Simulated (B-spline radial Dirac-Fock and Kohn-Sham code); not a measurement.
**Scattering functions of Fr⁵⁹⁺**

System: the Fr⁵⁹⁺ ion, configuration [Ar] 3d10.

These are calculated numbers from a B-spline atomic structure program; the model is Dirac-Fock densities. f₀ is the Fourier transform of the spherical electron density, S the Waller-Hartree incoherent function, and s = sin θ/λ. The electron scattering factor follows from the Mott-Bethe formula f_e = 0.023934 Å⁻¹·(Z − f₀)/s².

| s (Å⁻¹) | f₀ | S | f_e (Å) |
| --- | --- | --- | --- |
| 0 | 28.000 | 0.000 | – |
| 0.08 | 27.976 | 0.020 | 220.730 |
| 0.1 | 27.963 | 0.031 | 141.299 |
| 0.12 | 27.947 | 0.044 | 98.151 |
| 0.15 | 27.917 | 0.069 | 62.849 |
| 0.18 | 27.881 | 0.100 | 43.672 |
| 0.22 | 27.822 | 0.149 | 29.264 |
| 0.27 | 27.732 | 0.224 | 19.458 |
| 0.33 | 27.601 | 0.333 | 13.055 |
| 0.4 | 27.417 | 0.486 | 8.913 |
| 0.5 | 27.096 | 0.752 | 5.735 |
| 0.61 | 26.669 | 1.104 | 3.881 |
| 0.75 | 26.021 | 1.634 | 2.595 |
| 0.92 | 25.094 | 2.383 | 1.751 |
| 1.13 | 23.773 | 3.436 | 1.185 |
| 1.39 | 21.943 | 4.867 | 0.806 |
| 1.7 | 19.612 | 6.650 | 0.558 |
| 2.09 | 16.681 | 8.853 | 0.385 |
| 2.56 | 13.471 | 11.276 | 0.269 |
| 3.15 | 10.274 | 13.851 | 0.185 |
| 3.87 | 7.696 | 16.357 | 0.127 |
| 4.75 | 5.991 | 18.717 | 0.086 |
| 5.83 | 4.935 | 20.882 | 0.058 |

f₀ starts at the number of electrons, 28, and has fallen to half at s ≈ 2.48 Å⁻¹. The sum of ⟨r²⟩ over the electrons is 0.5015 bohr². For an ion f_e diverges as s goes to zero, because of the net charge.
